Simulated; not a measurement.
The multiplicity was assumed; other spin states weren't computed. def2 core potentials replace the inner electrons of Nb.

# Nb@Si16+ (charge 1, multiplicity 1)

Level of theory: r2SCAN-D4/def2-SVPD // PBE-D3(BJ)/def2-SVP.

```json
{
  "HOMO": "-9.74 eV",
  "LUMO": "-7.04 eV",
  "HOMO–LUMO gap": "2.70 eV",
  "total_energy": "-4687.1362 Ha"
}
```

Bonded distances (Å): Nb1–Si2 2.831, Nb1–Si3 2.851, Nb1–Si4 2.723, Nb1–Si5 2.829, Nb1–Si6 2.722, Nb1–Si7 2.851, Nb1–Si8 2.908, Nb1–Si9 2.637, Nb1–Si10 2.831, Nb1–Si11 2.717, Nb1–Si12 2.717, Nb1–Si13 2.908, Nb1–Si14 2.717, Nb1–Si15 2.852, Nb1–Si16 2.722, Nb1–Si17 2.907, Si2–Si6 2.559, Si2–Si8 2.450, Si2–Si9 2.558, Si2–Si14 2.570, Si2–Si17 2.448, Si3–Si6 2.448, Si3–Si7 2.451, Si3–Si11 2.450, Si3–Si15 2.449, Si4–Si5 2.563, Si4–Si7 2.448, Si4–Si11 2.519, Si4–Si13 2.494, Si5–Si8 2.448, Si5–Si9 2.558, Si5–Si11 2.569, Si5–Si13 2.449, Si6–Si8 2.494, Si6–Si14 2.520, Si7–Si12 2.450, Si7–Si15 2.448, Si8–Si11 2.496, Si9–Si10 2.557, Si10–Si12 2.566, Si10–Si13 2.450, Si10–Si16 2.561, Si10–Si17 2.451, Si12–Si13 2.497, Si12–Si16 2.521, Si14–Si15 2.451, Si14–Si17 2.496, Si15–Si16 2.449, Si16–Si17 2.494. Bond angles (°): Si2–Nb1–Si3 106.4, Si2–Nb1–Si4 144.6, Si2–Nb1–Si5 91.2, Si2–Nb1–Si6 54.9, Si2–Nb1–Si7 154.1, Si2–Nb1–Si8 50.5, Si2–Nb1–Si9 55.6, Si2–Nb1–Si10 91.3, Si2–Nb1–Si11 98.9, Si2–Nb1–Si12 144.8, Si2–Nb1–Si13 116.4, Si2–Nb1–Si14 55.2, Si2–Nb1–Si15 106.8, Si2–Nb1–Si16 98.8, Si2–Nb1–Si17 50.5, Si3–Nb1–Si4 77.8, Si3–Nb1–Si5 106.8, Si3–Nb1–Si6 52.0, Si3–Nb1–Si7 50.9, Si3–Nb1–Si8 89.5, Si3–Nb1–Si9 150.3, Si3–Nb1–Si10 154.1, Si3–Nb1–Si11 52.1, Si3–Nb1–Si12 102.8, Si3–Nb1–Si13 130.1, Si3–Nb1–Si14 77.2, Si3–Nb1–Si15 50.9, Si3–Nb1–Si16 102.7, Si3–Nb1–Si17 129.6, Si4–Nb1–Si5 54.9, Si4–Nb1–Si6 114.8, Si4–Nb1–Si7 52.1, Si4–Nb1–Si8 95.1, Si4–Nb1–Si9 103.5, Si4–Nb1–Si10 98.8, Si4–Nb1–Si11 55.2, Si4–Nb1–Si12 61.2, Si4–Nb1–Si13 52.5, Si4–Nb1–Si14 152.7, Si4–Nb1–Si15 102.7, Si4–Nb1–Si16 114.8, Si4–Nb1–Si17 149.3, Si5–Nb1–Si6 98.9, Si5–Nb1–Si7 106.4, Si5–Nb1–Si8 50.5, Si5–Nb1–Si9 55.7, Si5–Nb1–Si10 91.3, Si5–Nb1–Si11 55.1, Si5–Nb1–Si12 98.9, Si5–Nb1–Si13 50.5, Si5–Nb1–Si14 144.8, Si5–Nb1–Si15 154.1, Si5–Nb1–Si16 144.6, Si5–Nb1–Si17 116.3, Si6–Nb1–Si7 102.8, Si6–Nb1–Si8 52.5, Si6–Nb1–Si9 103.5, Si6–Nb1–Si10 144.6, Si6–Nb1–Si11 61.2, Si6–Nb1–Si12 152.8, Si6–Nb1–Si13 149.3, Si6–Nb1–Si14 55.2, Si6–Nb1–Si15 77.8, Si6–Nb1–Si16 114.7, Si6–Nb1–Si17 95.1, Si7–Nb1–Si8 129.6, Si7–Nb1–Si9 150.3, Si7–Nb1–Si10 106.7, Si7–Nb1–Si11 77.2, Si7–Nb1–Si12 52.1, Si7–Nb1–Si13 89.5, Si7–Nb1–Si14 102.7, Si7–Nb1–Si15 50.8, Si7–Nb1–Si16 77.8, Si7–Nb1–Si17 130.1, Si8–Nb1–Si9 60.8, Si8–Nb1–Si10 116.5, Si8–Nb1–Si11 52.6, Si8–Nb1–Si12 149.4, Si8–Nb1–Si13 98.2, Si8–Nb1–Si14 95.4, Si8–Nb1–Si15 130.1, Si8–Nb1–Si16 149.3, Si8–Nb1–Si17 98.1, Si9–Nb1–Si10 55.6, Si9–Nb1–Si11 103.7, Si9–Nb1–Si12 103.6, Si9–Nb1–Si13 60.8, Si9–Nb1–Si14 103.6, Si9–Nb1–Si15 150.2, Si9–Nb1–Si16 103.4, Si9–Nb1–Si17 60.7, Si10–Nb1–Si11 144.8, Si10–Nb1–Si12 55.1, Si10–Nb1–Si13 50.5, Si10–Nb1–Si14 98.8, Si10–Nb1–Si15 106.4, Si10–Nb1–Si16 54.9, Si10–Nb1–Si17 50.5, Si11–Nb1–Si12 114.6, Si11–Nb1–Si13 95.3, Si11–Nb1–Si14 114.7, Si11–Nb1–Si15 102.7, Si11–Nb1–Si16 152.7, Si11–Nb1–Si17 149.3, Si12–Nb1–Si13 52.6, Si12–Nb1–Si14 114.5, Si12–Nb1–Si15 77.2, Si12–Nb1–Si16 55.2, Si12–Nb1–Si17 95.4, Si13–Nb1–Si14 149.3, Si13–Nb1–Si15 129.6, Si13–Nb1–Si16 95.2, Si13–Nb1–Si17 98.2, Si14–Nb1–Si15 52.1, Si14–Nb1–Si16 61.0, Si14–Nb1–Si17 52.6, Si15–Nb1–Si16 52.1, Si15–Nb1–Si17 89.6, Si16–Nb1–Si17 52.5, Nb1–Si2–Si6 60.4, Nb1–Si2–Si8 66.4, Nb1–Si2–Si9 58.3, Nb1–Si2–Si14 60.2, Nb1–Si2–Si17 66.4, Si6–Si2–Si8 59.7, Si6–Si2–Si9 110.6, Si6–Si2–Si14 58.9, Si6–Si2–Si17 112.2, Si8–Si2–Si9 68.4, Si8–Si2–Si14 112.0, Si8–Si2–Si17 127.5, Si9–Si2–Si14 110.3, Si9–Si2–Si17 68.2, Si14–Si2–Si17 59.6, Nb1–Si3–Si6 61.3, Nb1–Si3–Si7 64.5, Nb1–Si3–Si11 61.1, Nb1–Si3–Si15 64.6, Si6–Si3–Si7 125.5, Si6–Si3–Si11 68.8, Si6–Si3–Si15 91.3, Si7–Si3–Si11 90.3, Si7–Si3–Si15 59.9, Si11–Si3–Si15 125.3, Nb1–Si4–Si5 64.6, Nb1–Si4–Si7 66.7, Nb1–Si4–Si11 62.3, Nb1–Si4–Si13 67.6, Si5–Si4–Si7 130.4, Si5–Si4–Si11 60.7, Si5–Si4–Si13 57.9, Si7–Si4–Si11 88.8, Si7–Si4–Si13 110.2, Si11–Si4–Si13 112.2, Nb1–Si5–Si4 60.4, Nb1–Si5–Si8 66.4, Nb1–Si5–Si9 58.4, Nb1–Si5–Si11 60.2, Nb1–Si5–Si13 66.4, Si4–Si5–Si8 112.1, Si4–Si5–Si9 110.6, Si4–Si5–Si11 58.8, Si4–Si5–Si13 59.6, Si8–Si5–Si9 68.4, Si8–Si5–Si11 59.6, Si8–Si5–Si13 127.7, Si9–Si5–Si11 110.4, Si9–Si5–Si13 68.4, Si11–Si5–Si13 112.0, Nb1–Si6–Si2 64.7, Nb1–Si6–Si3 66.7, Nb1–Si6–Si8 67.6, Nb1–Si6–Si14 62.3, Si2–Si6–Si3 130.5, Si2–Si6–Si8 58.0, Si2–Si6–Si14 60.8, Si3–Si6–Si8 110.2, Si3–Si6–Si14 88.7, Si8–Si6–Si14 112.2, Nb1–Si7–Si3 64.5, Nb1–Si7–Si4 61.3, Nb1–Si7–Si12 61.1, Nb1–Si7–Si15 64.6, Si3–Si7–Si4 91.3, Si3–Si7–Si12 125.2, Si3–Si7–Si15 60.0, Si4–Si7–Si12 68.8, Si4–Si7–Si15 125.6, Si12–Si7–Si15 90.4, Nb1–Si8–Si2 63.1, Nb1–Si8–Si5 63.1, Nb1–Si8–Si6 59.9, Nb1–Si8–Si11 59.8, Si2–Si8–Si5 111.4, Si2–Si8–Si6 62.3, Si2–Si8–Si11 116.9, Si5–Si8–Si6 117.1, Si5–Si8–Si11 62.6, Si6–Si8–Si11 67.4, Nb1–Si9–Si2 66.0, Nb1–Si9–Si5 66.0, Nb1–Si9–Si10 66.0, Si2–Si9–Si5 104.5, Si2–Si9–Si10 104.7, Si5–Si9–Si10 104.6, Nb1–Si10–Si9 58.3, Nb1–Si10–Si12 60.2, Nb1–Si10–Si13 66.4, Nb1–Si10–Si16 60.4, Nb1–Si10–Si17 66.3, Si9–Si10–Si12 110.4, Si9–Si10–Si13 68.4, Si9–Si10–Si16 110.5, Si9–Si10–Si17 68.2, Si12–Si10–Si13 59.6, Si12–Si10–Si16 58.9, Si12–Si10–Si17 112.0, Si13–Si10–Si16 112.2, Si13–Si10–Si17 127.5, Si16–Si10–Si17 59.6, Nb1–Si11–Si3 66.7, Nb1–Si11–Si4 62.5, Nb1–Si11–Si5 64.6, Nb1–Si11–Si8 67.7, Si3–Si11–Si4 89.6, Si3–Si11–Si5 130.6, Si3–Si11–Si8 110.1, Si4–Si11–Si5 60.5, Si4–Si11–Si8 112.0, Si5–Si11–Si8 57.8, Nb1–Si12–Si7 66.7, Nb1–Si12–Si10 64.7, Nb1–Si12–Si13 67.6, Nb1–Si12–Si16 62.5, Si7–Si12–Si10 130.6, Si7–Si12–Si13 110.1, Si7–Si12–Si16 89.5, Si10–Si12–Si13 57.9, Si10–Si12–Si16 60.5, Si13–Si12–Si16 112.0, Nb1–Si13–Si4 60.0, Nb1–Si13–Si5 63.1, Nb1–Si13–Si10 63.1, Nb1–Si13–Si12 59.8, Si4–Si13–Si5 62.5, Si4–Si13–Si10 117.1, Si4–Si13–Si12 67.4, Si5–Si13–Si10 111.4, Si5–Si13–Si12 116.9, Si10–Si13–Si12 62.5, Nb1–Si14–Si2 64.7, Nb1–Si14–Si6 62.5, Nb1–Si14–Si15 66.8, Nb1–Si14–Si17 67.6, Si2–Si14–Si6 60.4, Si2–Si14–Si15 130.6, Si2–Si14–Si17 57.8, Si6–Si14–Si15 89.6, Si6–Si14–Si17 111.9, Si15–Si14–Si17 110.2, Nb1–Si15–Si3 64.5, Nb1–Si15–Si7 64.5, Nb1–Si15–Si14 61.1, Nb1–Si15–Si16 61.2, Si3–Si15–Si7 60.1, Si3–Si15–Si14 90.3, Si3–Si15–Si16 125.5, Si7–Si15–Si14 125.2, Si7–Si15–Si16 91.3, Si14–Si15–Si16 68.6, Nb1–Si16–Si10 64.7, Nb1–Si16–Si12 62.3, Nb1–Si16–Si15 66.7, Nb1–Si16–Si17 67.6, Si10–Si16–Si12 60.7, Si10–Si16–Si15 130.5, Si10–Si16–Si17 58.0, Si12–Si16–Si15 88.8, Si12–Si16–Si17 112.1, Si15–Si16–Si17 110.4, Nb1–Si17–Si2 63.1, Nb1–Si17–Si10 63.1, Nb1–Si17–Si14 59.8, Nb1–Si17–Si16 59.9, Si2–Si17–Si10 111.5, Si2–Si17–Si14 62.6, Si2–Si17–Si16 117.1, Si10–Si17–Si14 116.8, Si10–Si17–Si16 62.4, Si14–Si17–Si16 67.2.
Charge +1, spin multiplicity 1.
